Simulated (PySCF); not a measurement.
Ranking problems on computed properties.

Species are written as SMILES; each is one conformer at its optimised geometry, gas phase, non-relativistic unless stated. Electronic properties by PySCF.

The conformers computed, where there is a choice (atom-mapped SMILES and torsion angles):
- `[cH:1]1[p:2][cH:3][p:4][c:5]([CH:6]2[CH2:7][CH2:8]2)[p:9]1`: P4–C5–C6–C7 144°
- `[CH3:1][CH2:2][C@H:3]([F:4])[SiH2:5][O:6][SiH3:7]`: C1–C2–C3–F4 -65°, C2–C3–Si5–O6 178°, C3–Si5–O6–Si7 -31°
- `[CH3:1][NH:2][NH:3][SiH:4]([CH3:5])[CH3:6]`: C1–N2–N3–Si4 -65°, N2–N3–Si4–C5 -49°
- `[CH2:1]=[C:2]([CH3:3])[SiH:4]1[NH:5][SiH2:6][NH:7]1`: C1–C2–Si4–N5 -130°
- `[CH3:1][SiH2:2][O:3][Si@H:4]([CH3:5])[CH2:6][F:7]`: O3–Si4–C6–F7 178°
- `[CH3:1][Si:2]([CH3:3])([CH2:4][F:5])[O:6][SiH3:7]`: C1–Si2–C4–F5 177°, C1–Si2–O6–Si7 177°
- `[CH3:1][CH2:2][O:3][Si@H:4]([F:5])[SiH2:6][CH3:7]`: C1–C2–O3–Si4 -78°, C2–O3–Si4–F5 -49°, O3–Si4–Si6–C7 115°
- `[CH3:1]/[N:2]=[CH:3]\[c:4]1[cH:5][cH:6][c:7]([F:8])[s:9]1`: N2–C3–C4–C5 19°
- `[SiH3:1][NH:2][SiH2:3][SiH3:4]`: Si1–N2–Si3–Si4 48°
- `[NH2:1][SiH2:2][SiH2:3][SiH3:4]`: N1–Si2–Si3–Si4 20°, H–N1–Si2–Si3 51°, H–N1–Si2–Si3 -171°

The conformers of `C[Si@@H]1[SiH2]CC[C@H]1Cl` and `O=C1CC[PH](=S)CC1` aren't listed.

Task: Rank by dipole moment, highest first (CAM-B3LYP/def2-SVPD at GFN2-xTB geometries).
A. `C[Si](C)(CF)O[SiH3]`
B. `C[SiH2]O[Si@@H](CF)C`
C. `CNN[SiH](C)C`
D. `C[SiH2][Si@H](OCC)F`
E. `c1pcpc(C2CC2)p1`
F. `C=C(C)[SiH]1N[SiH2]N1`
G. `CC[C@H](F)[SiH2]O[SiH3]`

Result: B (1.89 D), A (1.72 D), G (1.38 D), E (1.17 D), D (0.98 D), C (0.79 D), F (0.31 D).

Task: By how much do the two ends of that ranking differ?

Result: By 1.58 D, between `C[SiH2]O[Si@H](C)CF` and `C=C(C)[SiH]1N[SiH2]N1`.

Task: Rank by HOMO–LUMO gap, highest first (CAM-B3LYP/def2-SVPD at GFN2-xTB geometries).
A. `C=C(C)[SiH]1N[SiH2]N1`
B. `C[Si@@H]1[SiH2]CC[C@H]1Cl`
C. `C/N=C\c1sc(cc1)F`
D. `CC[C@H](F)[SiH2]O[SiH3]`
E. `c1pcpc(C2CC2)p1`

Result: D (10.18 eV), B (9.61 eV), A (8.78 eV), C (7.55 eV), E (6.57 eV).

Task: Rank by smallest rotational constant, highest first (GFN2-xTB).
A. `[SiH3]N[SiH2][SiH3]`
B. `c1pcpc(C2CC2)p1`
C. `C[SiH2]O[Si@H](C)CF`
D. `[SiH2]1N[SiH](C(C)=C)N1`
E. `CNN[SiH](C)C`
F. `CCO[Si@H](F)[SiH2]C`
G. `C([Si](C)(O[SiH3])C)F`

Result: E (1.418 GHz), A (1.361 GHz), D (1.055 GHz), G (0.975 GHz), F (0.767 GHz), C (0.702 GHz), B (0.569 GHz).

Task: By how much do the two ends of that ranking differ?

Result: By 0.849 GHz, between `CNN[SiH](C)C` and `c1pcpc(C2CC2)p1`.

Task: Rank by lowest triplet excitation (Tamm–Dancoff), highest first (TDA CAM-B3LYP/def2-SVPD at GFN2-xTB geometries).
A. `O=C1CC[PH](=S)CC1`
B. `C=C(C)[SiH]1N[SiH2]N1`
C. `C[SiH2]O[Si@H](C)CF`
D. `CNN[SiH](C)C`

Result: C (6.76 eV), D (5.65 eV), B (4.27 eV), A (3.78 eV).

Task: Rank by static isotropic polarisability, lowest first (CAM-B3LYP/def2-SVPD at GFN2-xTB geometries).
A. `C([Si@H](O[SiH2]C)C)F`
B. `CNN[SiH](C)C`
C. `c1(pcpcp1)C1CC1`
D. `O=C1CC[PH](=S)CC1`
E. `C[Si@@H]1[SiH2]CC[C@H]1Cl`
F. `N[SiH2][SiH2][SiH3]`
G. `CCO[Si@H](F)[SiH2]C`

Result: B (80.7 au), A (90.4 au), G (93.7 au), F (95.9 au), D (102.1 au), E (112.8 au), C (144.7 au).

Task: Give the two extremes of that set as polarisability volumes in Å³.

Result: `CNN[SiH](C)C`: 11.96 Å³; `c1pcpc(C2CC2)p1`: 21.44 Å³.

Task: Rank by lowest singlet excitation, lowest first (TDDFT CAM-B3LYP/def2-SVPD at GFN2-xTB geometries).
A. `C[Si@@H]1[SiH2]CC[C@H]1Cl`
B. `C[SiH2]O[Si@H](C)CF`
C. `CC[C@H](F)[SiH2]O[SiH3]`
D. `C/N=C\c1ccc(F)s1`

Result: D (4.23 eV), A (6.34 eV), C (7.04 eV), B (7.19 eV).

Time and hardware: 12 timed runs behind this (TDDFT CAM-B3LYP/def2-SVPD; inputs of 13 to 18 atoms) took 23 s to 3.1 min of wall time each (median 82 s), on one thread of various AMD EPYC, Arm Neoverse and Intel Xeon processors (where recorded). Some hosts were shared, so the times are rough.
